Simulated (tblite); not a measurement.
Computed with GFN2-xTB (tblite): harmonic, unscaled wavenumbers at the GFN2-xTB geometry, gas phase. Errors from tens to a few hundred cm⁻¹ against measured bands are possible. Modes of hydrogen on germanium and silicon can be 10 to 20 % off. One conformer each. Thermal functions are those of the rigid rotor and harmonic oscillator, without mixing of conformers.

Question: Order these by their ideal-gas entropy at 200 K and 1 bar, highest first (cal/(mol K)).
A. `C[C@H](CF)C(F)(F)F`
B. `OCCC1=C[SiH2][SiH2]1`
C. `[H]/N=C\C(=C)[SiH](Cl)Cl`
D. `C=C[SiH2]O`
E. `C=C([CH2][GeH3])CC(F)(F)F`
F. `CCC(F)(F)CC`

Answer: E (94.0), C (85.9), B (83.2), A (80.0), F (78.2), D (68.5).

```tsv
SMILES	atoms	mass (u)	symmetry number	modes under 300 cm⁻¹	ZPE (kcal/mol)	S translation (cal/(mol K))	S rotation	S vibration	S	Cp
C=C([CH2][GeH3])CC(F)(F)F	18	199.99	1	7	76.7	39.8	29.7	24.5	94.0	31.3
[H]/N=C\C(=C)[SiH](Cl)Cl	12	152.96	1	6	46.4	39.0	28.4	18.4	85.9	25.9
OCCC1=C[SiH2][SiH2]1	17	130.03	1	5	76.8	38.5	27.8	16.8	83.2	28.5
C[C@H](CF)C(F)(F)F	14	130.04	1	6	61.7	38.5	27.3	14.1	80.0	24.3
CCC(F)(F)CC	17	108.08	1	6	89.3	38.0	26.5	13.7	78.2	24.3
C=C[SiH2]O	10	74.02	1	3	44.4	36.9	24.0	7.6	68.5	17.9
```

Entropies and Cp are for 200 K and 1 bar.

Run times: 5 of the runs behind this (GFN2-xTB harmonic vibrations; inputs of 10 to 18 atoms) needed 0.38 to 1.1 s of wall time each (median 0.71 s), on one thread of various Arm Neoverse and Intel Xeon processors. The hosts were shared with other jobs, which can slow a run.
